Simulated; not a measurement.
Q: Coulomb parameter of the 5d shell of the hafnium ion Hf+ in the model configuration [Xe] 4f14 5d1.5 6s1.5, as a second difference U = [E(n + 0.25) + E(n - 0.25) - 2 E(n)] / (0.25)^2 with all orbitals relaxed. "Bare": the charge of the atom changes with n. "Screened": the 6s shell takes up the change at fixed total charge, which measures U(5d,5d) + U(6s,6s) - 2 U(5d,6s). All-electron calculation, Dirac Kohn-Sham, BLYP, spin-unpolarised, spherical densities, point nucleus; open shells are shared between the two j in proportion to 2j + 1. Program: a radial shooting solver on a logarithmic mesh with Libxc functionals. Estimate both.

A: U(bare) = 8.737 eV, U(screened by 6s) = 0.635 eV.

Cost: 5 timed runs behind this took 0.2 s of wall time each, on one thread (processor not recorded).
